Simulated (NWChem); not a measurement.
System: BNH6O; SMILES of its parts BO.N

Excerpt of the output:

```
             Northwest Computational Chemistry Package (NWChem) 7.3.0
             --------------------------------------------------------

 C1  symmetry detected

                             Geometry "geometry" -> ""
                             -------------------------

 Output coordinates in angstroms (scale by  1.889725989 to convert to a.u.)

  No.       Tag          Charge          X              Y              Z
 ---- ---------------- ---------- -------------- -------------- --------------
    1 B                    5.0000    -0.65007709     0.21640926     0.01203638
    2 H                    1.0000    -1.30963107     0.08029588     1.04296037
    3 H                    1.0000    -1.31924493     0.14213952    -1.02256154
    4 O                    8.0000     0.32351480     1.25777820     0.07496525
    5 H                    1.0000     0.37816848     1.72614297    -0.75906645
    6 N                    7.0000     0.23211932    -1.21915103     0.00422752
    7 H                    1.0000     0.82283477    -1.29947388    -0.82460423
    8 H                    1.0000    -0.37872368    -2.03514250     0.05211927
    9 H                    1.0000     0.84402824    -1.22417669     0.82165604

 Effective nuclear repulsion energy (a.u.)      78.0849163922

  pbe96 is a nonlocal functional; adding pw91lda local functional.

                                 NWChem DFT Module
                                 -----------------

 Summary of "ao basis" -> "ao basis" (spherical)
 ------------------------------------------------------------------------------
       Tag                 Description            Shells   Functions and Types
 ---------------- ------------------------------  ------  ---------------------
 B                          def2-svp                 6       14   3s2p1d
 H                          def2-svp                 3        5   2s1p
 O                          def2-svp                 6       14   3s2p1d
 N                          def2-svp                 6       14   3s2p1d

            General Information
            -------------------
          SCF calculation type: DFT
          Wavefunction type:  closed shell.
          No. of atoms     :     9
          No. of electrons :    26
           Alpha electrons :    13
            Beta electrons :    13
          Charge           :     0
          Spin multiplicity:     1
          Use of symmetry is: off; symmetry adaption is: off
          Maximum number of iterations: 150
          AO basis - number of functions:    72
                     number of shells:    36
          Convergence on energy requested:  1.00D-06
          Convergence on density requested:  1.00D-05
          Convergence on gradient requested:  5.00D-04

              XC Information
              --------------
                     Hartree-Fock (Exact) Exchange  1.000
                     LC-wPBE(h)Exchange Functional  1.000
            Perdew 1991 LDA Correlation Functional  1.000 local
           PerdewBurkeErnz. Correlation Functional  1.000 non-local

           Range-Separation Parameters
           ---------------------------
           Alpha           :  0.00
           Beta            :  1.00
           Gamma           :  0.40
           Short-Range HF  :     F

             Grid Information
             ----------------
          Grid used for XC integration:  medium
          Radial quadrature: Mura-Knowles
          Angular quadrature: Lebedev.
          Tag              B.-S. Rad. Rad. Pts. Rad. Cut. Ang. Pts.
          ---              ---------- --------- --------- ---------
          B                   0.85       49           8.0       434
          H                   0.35       45          11.0       434
          O                   0.60       49          10.0       434
          N                   0.65       49           9.0       434
          Grid pruning is: on
          Number of quadrature shells:   417
          Spatial weights used:  Erf1

      Superposition of Atomic Density Guess
      -------------------------------------

 Sum of atomic energies:        -156.43500417

      Non-variational initial energy
      ------------------------------

 Total energy =    -157.891519
 1-e energy   =    -366.069305
 2-e energy   =     130.092870
 HOMO         =      -0.349967
 LUMO         =       0.080232

     ---------------------------------------------
      Total Density - Mulliken Population Analysis
     ---------------------------------------------

    Atom       Charge   Shell Charges
 -----------   ------   -------------------------------------------------------
    1 B    5     4.92   1.99  0.85  0.19  1.38  0.39  0.12
    2 H    1     1.13   0.75  0.37  0.01
    3 H    1     1.12   0.74  0.37  0.01
    4 O    8     8.65   1.99  1.11  0.60  3.11  1.83  0.01
    5 H    1     0.67   0.54  0.07  0.06
    6 N    7     7.25   1.99  1.01  0.37  2.43  1.45  0.01
    7 H    1     0.75   0.59  0.12  0.04
    8 H    1     0.75   0.59  0.12  0.04
    9 H    1     0.76   0.59  0.13  0.04

   convergence    iter        energy       DeltaE   RMS-Dens  Diis-err
 ---------------- ----- ----------------- --------- --------- ---------
 d= 0,ls=0.0,diis     1   -158.1877235135 -2.36D+02  1.25D-02  6.12D-01
 d= 0,ls=0.0,diis     2   -158.2249438619 -3.72D-02  5.17D-03  3.79D-01
 d= 0,ls=0.0,diis     3   -158.2571196794 -3.22D-02  1.05D-03  1.24D-02
 d= 0,ls=0.0,diis     4   -158.2584738550 -1.35D-03  2.48D-04  2.39D-04
 d= 0,ls=0.0,diis     5   -158.2585134835 -3.96D-05  8.55D-05  2.29D-05
  Resetting Diis
 d= 0,ls=0.0,diis     6   -158.2585169226 -3.44D-06  2.50D-05  3.68D-06
 d= 0,ls=0.0,diis     7   -158.2585173963 -4.74D-07  9.32D-06  1.48D-07

         Total DFT energy =     -158.258517396285
      One electron energy =     -369.641437686912
           Coulomb energy =      155.020503693209
    Exchange-Corr. energy =      -21.722499794778
 Nuclear repulsion energy =       78.084916392196

 Numeric. integr. density =       25.999999882247

                       DFT Final Molecular Orbital Analysis
                       ------------------------------------

 Vector   11  Occ=2.000000D+00  E=-4.477481D-01
              MO Center= -3.0D-01,  7.2D-01,  3.3D-01, r^2= 1.8D+00
   Bfn.  Coefficient  Atom+Function         Bfn.  Coefficient  Atom+Function
  ----- ------------  ---------------      ----- ------------  ---------------
    29      0.354964  4 O  py                30      0.254944  4 O  pz
    15      0.251718  2 H  s                  4      0.248068  1 B  px
    32      0.221326  4 O  py                 6     -0.193366  1 B  pz
     9      0.168678  1 B  pz                33      0.164794  4 O  pz
    27      0.107637  4 O  s                  5      0.104031  1 B  py

 Vector   12  Occ=2.000000D+00  E=-3.770855D-01
              MO Center= -2.0D-01,  6.0D-01, -2.5D-01, r^2= 2.1D+00
   Bfn.  Coefficient  Atom+Function         Bfn.  Coefficient  Atom+Function
  ----- ------------  ---------------      ----- ------------  ---------------
    28      0.425671  4 O  px                31      0.310791  4 O  px
    20      0.277674  3 H  s                 21      0.219101  3 H  s
    46     -0.184700  6 N  s                  6      0.183314  1 B  pz
    29     -0.166592  4 O  py                48      0.158156  6 N  py
     4      0.142144  1 B  px                32     -0.128819  4 O  py

 Vector   13  Occ=2.000000D+00  E=-3.512563D-01
              MO Center= -4.6D-01,  5.7D-01,  2.7D-01, r^2= 2.2D+00
   Bfn.  Coefficient  Atom+Function         Bfn.  Coefficient  Atom+Function
  ----- ------------  ---------------      ----- ------------  ---------------
    16      0.310687  2 H  s                 15      0.295055  2 H  s
    30     -0.290216  4 O  pz                 6     -0.265745  1 B  pz
    29     -0.258401  4 O  py                32     -0.214318  4 O  py
    33     -0.201356  4 O  pz                21     -0.180603  3 H  s
    20     -0.176725  3 H  s                 28      0.170663  4 O  px

 Vector   14  Occ=0.000000D+00  E= 1.159765D-01
              MO Center=  5.0D-01, -1.6D+00, -1.1D-01, r^2= 3.9D+00
   Bfn.  Coefficient  Atom+Function         Bfn.  Coefficient  Atom+Function
  ----- ------------  ---------------      ----- ------------  ---------------
    46      1.482419  6 N  s                 59     -0.862828  7 H  s
    64     -0.835285  8 H  s                 69     -0.698684  9 H  s
     3      0.419133  1 B  s                 51     -0.273464  6 N  py
    45      0.208618  6 N  s                 21     -0.192856  3 H  s
    40     -0.181352  5 H  s                 50      0.179324  6 N  px

 Vector   15  Occ=0.000000D+00  E= 1.805092D-01
              MO Center=  1.9D-01, -9.1D-01, -5.3D-01, r^2= 5.5D+00
   Bfn.  Coefficient  Atom+Function         Bfn.  Coefficient  Atom+Function
  ----- ------------  ---------------      ----- ------------  ---------------
    59      1.183338  7 H  s                 64     -1.104185  8 H  s
    40      0.625279  5 H  s                 27     -0.482182  4 O  s
    50     -0.459677  6 N  px                52      0.437545  6 N  pz
    21      0.309547  3 H  s                 51     -0.297488  6 N  py
    69     -0.286167  9 H  s                  3     -0.200395  1 B  s

 Vector   16  Occ=0.000000D+00  E= 1.906668D-01
              MO Center=  6.5D-01, -1.4D+00,  6.6D-01, r^2= 3.3D+00
   Bfn.  Coefficient  Atom+Function         Bfn.  Coefficient  Atom+Function
  ----- ------------  ---------------      ----- ------------  ---------------
    69      1.616153  9 H  s                 64     -0.900701  8 H  s
    52     -0.616729  6 N  pz                59     -0.573267  7 H  s
    50     -0.447430  6 N  px                51     -0.283513  6 N  py
    49      0.274058  6 N  pz                47      0.195811  6 N  px
    68      0.161680  9 H  s                 16      0.127183  2 H  s

[...]
```

Level: LC-wPBE (HJS exchange hole, range parameter 0.4 per bohr)/def2-SVP. All runs use the structure optimised with PBE0/def2-SVP.

**Question.** Which NWChem input produces such a log?

**Answer.** Several could match; the one computed here: the input that was run:
```
start job
memory heap 200 mb stack 900 mb global 1100 mb
geometry units angstroms noautoz
  B     -0.605960     0.247953    -0.003586
  H     -1.272085     0.179063     1.029794
  H     -1.278536     0.183968    -1.036660
  O      0.426502     1.232362     0.031792
  H      0.508094     1.673416    -0.814834
  N      0.191342    -1.236085     0.029664
  H      0.776214    -1.373571    -0.795794
  H     -0.465866    -2.013575     0.099319
  H      0.802102    -1.253937     0.847772
end
basis spherical
  * library def2-svp
end
dft
  xc xwpbe 1.00 cpbe96 1.0 hfexch 1.00
  cam 0.4 cam_alpha 0.0 cam_beta 1.0
  iterations 150
  mulliken
end
task dft energy
```
